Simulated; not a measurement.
Results of a calculation; reference values are marked as such.
All-electron atom: Cs III in [Kr] 4d10 5s2 5p4 4f1 (not the ground configuration).

Level of theory: Dirac Kohn-Sham, Wu-Cohen GGA, spin-unpolarised, spherical densities, point nucleus; open shells are shared between the two j in proportion to 2j + 1 (a radial shooting solver on a logarithmic mesh with Libxc functionals).

Energy parts (hartree):
part                       energy
total                  -7787.6534
kinetic                 8293.6001
electron-nucleus      -18907.0940
Hartree                 3017.2037
exchange-correlation    -191.3632

Orbitals (lengths in bohr, moments of r in powers of bohr; r(max) is where P^2 peaks; r(90%) holds 90 % of the orbital's charge):
orbital      occ.  eigenvalue (hartree)  r(90%)   r(max)
1s1/2           2             -1315.085  0.0470  0.01678
2s1/2           2             -206.7322   0.173  0.09504
2p1/2           2             -194.5568   0.154  0.07269
2p3/2           4             -181.6079   0.162  0.07767
3s1/2           2             -43.44645   0.439   0.2727
3p1/2           2             -38.35652   0.434   0.2592
3p3/2           4             -35.87502   0.451   0.2702
3d3/2           4             -26.92019   0.426   0.2185
3d5/2           6             -26.39318   0.431   0.2216
4s1/2           2              -8.67806    1.00   0.6429
4p1/2           2              -6.85230    1.05   0.6567
4p3/2           4              -6.34605    1.09   0.6810
4d3/2           4              -3.37769    1.26   0.7168
4d5/2           6              -3.29393    1.28   0.7250
4f5/2    0.428571              -0.28378    4.19   0.9919
4f7/2    0.571429              -0.28060    4.27    1.006
5s1/2           2              -1.58331    2.46    1.535
5p1/2     1.33333              -1.12260    2.82    1.703
5p3/2     2.66667              -1.05572    2.93    1.773
5d3/2           0              -0.47238    4.40    2.424
5d5/2           0              -0.46629    4.45    2.453
6s1/2           0              -0.44982    5.83    3.754
6p1/2           0              -0.34350    6.88    4.443
6p3/2           0              -0.33240    7.08    4.593

The highest occupied level is 4f7/2 at -7.635 eV. The configuration is held as typed, so some empty levels lie below it. The density falls to 0.001 e/bohr^3 at r = 3.95 bohr.

Run on one thread of a shared host, so times are rough (Arm Neoverse V2): 0.19 s of CPU time, 0.19 s wall, 15 iterations on 2587 mesh points.
